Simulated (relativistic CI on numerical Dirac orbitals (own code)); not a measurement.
**Electric-dipole lines of Es XCIII**

Calculated at this level of theory: Dirac-Coulomb-Breit CI, orbitals from a KLI potential per configuration, model QED, unscaled Slater integrals (own radial code, finite nucleus).

Configuration list (outside the closed core 1s2): 2s2 2p3, 2s 2p4, 2p5, 2s2 2p2 3s, 2s2 2p2 3p, 2s2 2p2 3d, 2p4 3s, 2p4 3p, 2p4 3d, 2s 2p3 3s, 2s 2p3 3p, 2s 2p3 3d, 2s2 2p2 4s, 2s2 2p2 4p, 2s2 2p2 4d, 2s2 2p2 4f, 2s2 2p 3s2, 2s2 2p 3s 3p, 2s2 2p 3s 3d, 2s2 2p2 5s, 2s2 2p 3p2, 2s2 2p2 5p, 2s2 2p2 5d, 2s2 2p2 5f, 2s2 2p2 5g, 2s2 2p 3p 3d, 2s 2p3 4s, 2s 2p2 3s2, 2s2 2p 3d2, 2s 2p3 4p, 2s 2p3 4d, 2s 2p3 4f, 2s 2p2 3s 3p, 2s 2p2 3s 3d, 2s 2p2 3p2, 2s 2p2 3p 3d. Levels of other configurations are missing.

| λ vac (Å) | Lower | Upper | A (s⁻¹) | gf | Branching (%) |
| --- | --- | --- | --- | --- | --- |
| 0.5317 | 2s2 2p3 2D°_5/2 [3] | 2s2 2p2 3d 2F_7/2 [150] | 4.96e+15 | 1.68e+00 | 99.5 |
| 0.5336 | 2s2 2p3 2P°_3/2 [1] | 2s2 2p2 3d 2D_3/2 [51] | 6.02e+15 | 1.03e+00 | 84.0 |
| 0.5338 | 2s2 2p3 2P°_3/2 [1] | 2s2 2p2 3d 2D_5/2 [50] | 6.68e+15 | 1.71e+00 | 95.4 |
| 0.5339 | 2s 2p4 4P_5/2 [5] | 2s 2p3 3d 4D°_5/2 [220] | 5.70e+15 | 1.46e+00 | 93.7 |
| 0.5340 | 2s 2p4 4P_5/2 [5] | 2s 2p3 3d 4F°_7/2 [218] | 3.93e+15 | 1.34e+00 | 87.1 |
| 0.5341 | 2s 2p4 2P_3/2 [7] | 2s 2p3 3d 2F°_5/2 [235] | 6.22e+15 | 1.60e+00 | 90.0 |
| 0.6916 | 2s 2p4 2D_5/2 [10] | 2s 2p3 3d 2F°_7/2 [285] | 4.93e+15 | 2.83e+00 | 93.8 |
| 0.6928 | 2s2 2p3 2P°_3/2 [8] | 2s2 2p2 3d 2P_3/2 [203] | 6.87e+15 | 1.98e+00 | 98.9 |
| 0.6929 | 2s2 2p3 2P°_3/2 [8] | 2s2 2p2 3d 2D_5/2 [202] | 5.75e+15 | 2.48e+00 | 99.4 |
| 0.6935 | 2s2 2p3 2D°_5/2 [3] | 2s2 2p2 3d 2F_7/2 [63] | 7.87e+15 | 4.54e+00 | 100.0 |
| 0.6936 | 2s2 2p3 4S°_3/2 [2] | 2s2 2p2 3d 2D_5/2 [61] | 2.63e+15 | 1.14e+00 | 65.5 |
| 0.6938 | 2s2 2p3 4S°_3/2 [2] | 2s2 2p2 3d 2F_5/2 [59] | 2.39e+15 | 1.04e+00 | 55.7 |
| 0.6949 | 2s 2p4 2P_1/2 [11] | 2s 2p3 3d 2D°_3/2 [298] | 6.70e+15 | 1.94e+00 | 75.3 |
| 0.6949 | 2s 2p4 2D_3/2 [12] | 2s 2p3 3d 2D°_5/2 [299] | 7.48e+15 | 3.25e+00 | 90.1 |
| 0.6957 | 2s 2p4 4P_5/2 [5] | 2s 2p3 3d 4D°_7/2 [82] | 6.70e+15 | 3.89e+00 | 99.3 |
| 0.6957 | 2s2 2p3 2P°_3/2 [1] | 2s2 2p2 3d 2D_5/2 [18] | 4.97e+15 | 2.17e+00 | 100.0 |
| 0.6959 | 2s 2p4 4P_5/2 [5] | 2s 2p3 3d 4D°_5/2 [81] | 3.77e+15 | 1.64e+00 | 84.2 |
| 0.6959 | 2s 2p4 2D_5/2 [10] | 2s 2p3 3d 2D°_5/2 [271] | 5.80e+15 | 2.53e+00 | 89.3 |
| 0.6964 | 2s2 2p3 2P°_1/2 [4] | 2s2 2p2 3d 2D_3/2 [66] | 4.83e+15 | 1.40e+00 | 89.4 |
| 0.6964 | 2s 2p4 4P_3/2 [9] | 2s 2p3 3d 4D°_5/2 [256] | 5.03e+15 | 2.20e+00 | 94.6 |
| 0.6970 | 2s 2p4 2P_3/2 [7] | 2s 2p3 3d 2D°_5/2 [86] | 7.05e+15 | 3.08e+00 | 95.0 |
| 0.6981 | 2p5 2P°_3/2 [13] | 2p4 3d 2P_3/2 [314] | 7.13e+15 | 2.08e+00 | 93.2 |
| 0.6981 | 2p5 2P°_3/2 [13] | 2p4 3d 2D_5/2 [313] | 6.33e+15 | 2.78e+00 | 92.3 |
| 1.9206 | 2s2 2p3 2P°_3/2 [1] | 2s 2p4 2P_3/2 [7] | 4.28e+14 | 9.47e-01 | 99.9 |
| 1.9983 | 2s2 2p2 3d 2D_3/2 [17] | 2s2 2p2 4f 2F°_5/2 [68] | 8.93e+14 | 3.21e+00 | 90.4 |
| 2.0938 | 2s 2p3 3d 4F°_9/2 [80] | 2s 2p3 4f 4G_11/2 [275] | 1.04e+15 | 8.21e+00 | 99.5 |
| 2.0941 | 2s2 2p2 3d 2G_9/2 [58] | 2s2 2p2 4f 2H°_11/2 [213] | 1.02e+15 | 8.02e+00 | 99.5 |
| 2.1055 | 2s2 2p2 3d 2D_5/2 [18] | 2s2 2p2 4f 2F°_7/2 [70] | 7.14e+14 | 3.80e+00 | 87.3 |
| 4.5307 | 2s2 2p2 4f 2F°_5/2 [68] | 2s2 2p2 5g 2G_7/2 [95] | 3.10e+14 | 7.63e+00 | 92.9 |
| 4.6181 | 2s2 2p2 4f 2F°_7/2 [70] | 2s2 2p2 5g 2G_9/2 [96] | 2.31e+14 | 7.37e+00 | 70.9 |

Terms are leading LS components. Brackets give the number of a level in order of energy, since labels repeat. The list gives strong lines, with weight on those to low levels, without lines whose two gauges differ by over a factor of 2.5, among the lowest 315 of 1461 levels, so that lines to higher ones, which can be the strongest, are missing. Levels whose partners in the same complex of configurations lie outside the list can be far off, and so can their lines. Rates are taken at the computed energies, electric ones in the length gauge.

At this charge energies of transitions that change n are usually good to better than 1 %, and those within a shell (Δn = 0) to a few per cent.

LS names give the leading component of a level, which can be under half, so a name can repeat, a term be missing and a line seem to break the LS rules.

Timing: the calculation behind this took 3.2 s (wall time) on one thread (processor not recorded).
